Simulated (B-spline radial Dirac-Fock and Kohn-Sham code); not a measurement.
# Relativistic shifts of the levels of Ac⁷⁹⁺

System: actinium as Ac⁷⁹⁺, 1s2 2s2 2p6.

Both columns are ΔSCF binding energies of the configuration average from a B-spline atomic structure program: non-relativistic Hartree-Fock with a point nucleus, and Dirac-Fock with a finite nucleus and the Coulomb interaction alone, averaged over the two j levels with weights 2j+1.

| shell | Hartree-Fock (eV) | Dirac-Fock (eV) | shift (eV) | shift (%) |
| --- | --- | --- | --- | --- |
| 1s | 102047.2 | 115547.2 | +13500.00 | +13.23 |
| 2s | 23565.7 | 27538.1 | +3972.42 | +16.86 |
| 2p | 23097.7 | 24647.3 | +1549.62 | +6.71 |

Relativity binds 1s, 2s, 2p more strongly, among those listed most of all 2s in relative terms.

Values without a named source are computed, but for edge energies of neutral atoms, which are taken from tables.
